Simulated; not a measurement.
A set of 12 reactions (substitution), with CCSD(T)/CBS values in kJ/mol:

```
                                                           reaction     ΔE
  `O=C(O)C(=O)O` + `O[SiH2][SiH3]` → `O=C(O)O[SiH2][SiH3]` + `O=CO`  -43.5
 `C[SiH2]C1[SiH2][SiH2]1` + CH₃OH → `COC1[SiH2][SiH2]1` + `C[SiH3]`   90.0
                              `OC/C=C/Br` + H–F → `FC/C=C/Br` + H₂O    1.3
     `[CH3][Al]([OH])[CH2]F` + HCl → `[CH3][Al]([OH])[CH2]Cl` + H–F  -56.5
                                `FCOC[SiH3]` + NH₃ → `NCOCF` + SiH₄   22.3
                                     `CCCBO` + HCl → `OBCCCl` + CH₄    6.7
              `[AlH2][CH2][GeH3]` + NH₃ → `N[CH2][GeH3]` + `[AlH3]`  108.9
                        `CB(C)OC=O` + `CNBF` → `CN(C)BF` + `CBOC=O`   69.6
                        `FCC(F)=C(F)F` + H–F → `FC(F)=C(F)F` + `CF`   77.6
               `CC(C)(C)I` + `CB(F)[SeH]` → `C[Se]B(C)F` + `CC(C)I`   16.3
                            `OC(S)=[Se]` + NH₃ → `NC(O)=[Se]` + H₂S  -40.9
`C[CH](C)[GeH3]` + `[SH][Ge][Cl]` → `C[S][Ge][Cl]` + `C[CH2][GeH3]`    7.5
```

Isolated molecules relaxed with PBE0-D4/def2-TZVP; ΔE leaves out vibrations. CCSD(T)/CBS adds triple-zeta CCSD(T) − MP2 to the extrapolated MP2 energy (def2 sets, frozen cores). This one scheme is used for every species. Double bonds are as drawn, so ΔE can hold a change between cis and trans. DFT in def2-TZVPP. def2 core potentials past Kr. For Br, Ge, I, Se outer-core shells are correlated without core-valence functions, which leaves a few kJ/mol of doubt a bond. Scalar relativity is left out up to krypton. One conformer a species, not always the lowest. Close contacts that the SMILES don't draw, and that count in the energies: H···Si 1.62 Å in `C[SiH2]C1[SiH2][SiH2]1`; Cl···Al 2.60 Å in `[CH3][Al]([OH])[CH2]Cl`.

Give the mean, mean absolute and largest difference (level minus CCSD(T)/CBS, kJ/mol) for: r2SCAN-D4, PBE0-D4, ωB97X-V, B2PLYP, PBE, r2SCAN, PBE0, MP2/def2-TZVPP, SCS-MP2/def2-TZVPP, CCSD/def2-TZVPP, HF/def2-QZVPP, SCS-MP2/def2-QZVPP, MP2/CBS(def2), CCSD/CBS(def2). (An estimate is asked.)

The calculation gave: 
```tsv
level	mean	mean absolute	largest
r2SCAN-D4	-3.4	5.6	-14.2
PBE0-D4	-3.3	4.7	-11.2
ωB97X-V	-5.6	8.0	-18.8
B2PLYP	-4.2	6.3	-13.7
PBE	-4.6	7.8	-17.9
r2SCAN	-3.8	6.1	-16.2
PBE0	-4.6	6.6	-14.4
MP2/def2-TZVPP	1.1	2.5	-5.7
SCS-MP2/def2-TZVPP	-1.8	2.8	-5.9
CCSD/def2-TZVPP	-2.1	4.6	-11.2
HF/def2-QZVPP	-11.7	15.8	-36.5
SCS-MP2/def2-QZVPP	-1.1	1.8	-3.7
MP2/CBS(def2)	2.3	4.4	-10.1
CCSD/CBS(def2)	-0.9	2.1	-7.4
```

The largest T1 diagnostic in the set is 0.017, for `OC(S)=[Se]` (customary mark 0.02).

CCSD(T)/CBS is a level of theory with its own doubt, and the functionals carry their triple-zeta basis error, so these figures describe this set and don't rank the functionals.

Wall times of runs on species here (2 to 15 atoms): PBE0-D4/def2-TZVPP single point (43 runs), 0.15 to 10 s each on 2 to 4 threads, plus one NVIDIA H100 GPU for 3 of the runs; wB97X-V/def2-TZVPP single point (43 runs), 0.4 to 26 s each on 2 to 4 threads, plus one NVIDIA H100 GPU for 3 of the runs; PBE0-D4/def2-TZVP relaxation (43 runs), 0.6 s to 2 min each on 2 to 4 threads, plus one NVIDIA H100 GPU for 3 of the runs; PBE0-D4/def2-TZVP vibrational analysis (35 runs), 0.8 s to 12 min each on 2 to 4 threads, plus one NVIDIA H100 GPU for one of the runs. They ran on various AMD EPYC, Arm Neoverse and Intel Xeon processors (where recorded). Some hosts and some GPUs were shared, and the program was a development build.
